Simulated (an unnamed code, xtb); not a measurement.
**C5H6F2S: which of two isomers lies lower**

We compare I, `FC(F)[C@@H]1C=CSC1`, a singlet, with II, `C=C1SCCC1(F)F`, a singlet. Both are isolated molecules in the gas phase, relaxed with r2SCAN-D4/def2-SVP; the shapes shown needn't be the lowest conformers.

I (Å):

```xyz
14

C    -0.1944    1.1846    0.8836
C    -0.4735   -0.2573    1.2881
C     0.0733   -0.5072    2.6742
C     1.2800   -1.1002    2.6769
C     0.2332   -1.2514    0.3577
F    -0.8325    2.0256    1.7409
F    -0.6877    1.4198   -0.3659
S     1.8911   -1.5814    1.0975
H     0.8841    1.4293    0.8845
H    -1.5693   -0.3821    1.2234
H    -0.4173   -0.1270    3.5727
H     1.9034   -1.2884    3.5549
H     0.3488   -0.8676   -0.6664
H    -0.3135   -2.2065    0.3188
```

II (Å):

```yaml
atoms:
  - { symbol: C, position_ang: [-2.3023, -0.2060, 0.2824] }
  - { symbol: C, position_ang: [-1.3011, 0.1525, 1.0964] }
  - { symbol: C, position_ang: [0.8697, 0.9036, 2.3652] }
  - { symbol: C, position_ang: [0.1706, -0.2844, 3.0095] }
  - { symbol: C, position_ang: [-1.2781, -0.1704, 2.5792] }
  - { symbol: F, position_ang: [-1.8679, 0.8574, 3.2739] }
  - { symbol: F, position_ang: [-1.9958, -1.2859, 2.8637] }
  - { symbol: S, position_ang: [0.1597, 1.0423, 0.6664] }
  - { symbol: H, position_ang: [-2.3096, 0.0474, -0.7803] }
  - { symbol: H, position_ang: [-3.1422, -0.7733, 0.6913] }
  - { symbol: H, position_ang: [0.6607, 1.8335, 2.9161] }
  - { symbol: H, position_ang: [1.9573, 0.7750, 2.2772] }
  - { symbol: H, position_ang: [0.5678, -1.2365, 2.6236] }
  - { symbol: H, position_ang: [0.2436, -0.2781, 4.1080] }
```

Quicker runs give these differences E(II) − E(I): GFN2-xTB −4.92 kJ/mol; HF/STO-3G −17.43 kJ/mol (at GFN2-xTB geometries); r2SCAN-D4/def2-SVP//GFN2-xTB −14.31 kJ/mol.

**Question.** Estimate E(II) − E(I) at the level CCSD(T)/def2-SVP + ΔMP2/def2-TZVPP.

**Answer.** Too close to call at this level: CCSD(T)/def2-SVP + ΔMP2/def2-TZVPP gives E(II) − E(I) = −3.98 kJ/mol.

How the difference moves with the method:

```
                             level            geometry  E(II) − E(I) (kJ/mol)  departure from the last row (kJ/mol)  job, with rough time for the two
                          GFN2-xTB            GFN2-xTB                   −4.92                                 −0.94                      optimisation
                         HF/STO-3G            GFN2-xTB                  −17.43                                −13.45               single point, 0.4 s
      r2SCAN-D4/def2-SVP//GFN2-xTB            GFN2-xTB                  −14.31                                −10.33               single point, 4.6 s
                r2SCAN-D4/def2-SVP  r2SCAN-D4/def2-SVP                  −13.52                                 −9.54                optimisation, 47 s
                       HF/def2-SVP  r2SCAN-D4/def2-SVP                   −5.54                                 −1.56           part of the CCSD(T) run
                      MP2/def2-SVP  r2SCAN-D4/def2-SVP                   −4.66                                 −0.68           part of the CCSD(T) run
                  CCSD(T)/def2-SVP  r2SCAN-D4/def2-SVP                   −7.25                                 −3.28                      single point
CCSD(T)/def2-SVP + ΔMP2/def2-TZVPP  r2SCAN-D4/def2-SVP                   −3.98                                                   single point, 1.7 min
```

As drawn, both hold the same kinds of bond in the same numbers.

The largest departure from CCSD(T)/def2-SVP + ΔMP2/def2-TZVPP is that of HF/STO-3G, 13.45 kJ/mol. The last row adds to CCSD(T) the change of the MP2 difference between the two basis sets, here +3.28 kJ/mol.

With thermal terms from frequencies at re-optimised GFN2-xTB minima (ideal gas, soft modes damped towards free rotors, one conformer each, 298.15 K, 1 atm): on the last row, ΔE + ΔZPE = −5.45, ΔH = −5.33, ΔG = −3.70 kJ/mol.

The correlated steps freeze 12 core orbitals. Mirror images aren't counted in ΔG. Codes used: unnamed code, xtb 6.7.1; the last row on 4 threads of Arm Neoverse V2 on a shared host.
